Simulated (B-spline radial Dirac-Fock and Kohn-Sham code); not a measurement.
# Radiative decay of the 3p3/2 hole in Fr⁷⁺

System: Fr⁷⁺, 1s2 2s2 2p6 3s2 3p6 3d10 4s2 4p6 4d10 4f14 5s2 5p6 5d10 6s2.

Input file task.json (cfg lists n, l and occupation; rrms is the nuclear radius in fm):

```json
{"items": [{
  "Z": 87,
  "q": 7,
  "cfg": [[1, 0, 2], [2, 0, 2], [2, 1, 6], [3, 0, 2], [3, 1, 6], [3, 2, 10], [4, 0, 2], [4, 1, 6], [4, 2, 10], [4, 3, 14], [5, 0, 2], [5, 1, 6], [5, 2, 10], [6, 0, 2]],
  "A": 223,
  "rrms": 5.6951,
  "do": ["binding", "quiet", "decay"],
  "holes": ["K", "L1", "L2", "L3", "M1", "M2", "M3", "M4", "M5", "N1", "N2", "N3", "N4", "N5", "N6", "N7"]
}]}
```

Launch: `python xray_run.py task.json out`

The computed values come from a radial atomic solver: independent-particle rates on relativistic LDA orbitals of the hole state (multipoles up to L = 3, Coulomb Auger matrix elements, transition energies from Dirac-Fock).

```
      line  multipole  energy (eV)  width (meV)  share (%)
     M3-M4         E1        531.5        0.144      0.146
     M3-M5         E1        666.7         2.70       2.75
     M3-N1         E1       2507.4         14.8       15.0
     M3-N2         E2       2654.9       0.0461     0.0469
     M3-N3         E2       2822.9       0.0387     0.0394
     M3-N4         E1       3060.8         7.31       7.43
Mγ (M3-N5)         E1       3092.0         55.7       56.7
     M3-N6         E2       3405.5        0.116      0.118
     M3-N7         E2       3412.8        0.687      0.699
     M3-O1         E1       3428.9         3.56       3.62
     M3-O4         E1       3606.1         1.41       1.44
     M3-O5         E1       3611.2         11.0       11.2
     M3-P1         E1       3651.5        0.830      0.844
```

The listed lines hold 100.0 % of the radiative rate. The radiative width is 0.0984 eV in the length form and 0.0977 eV in the velocity form; the two differ because the transition energies are not eigenvalue differences of the potential that gave the orbitals.
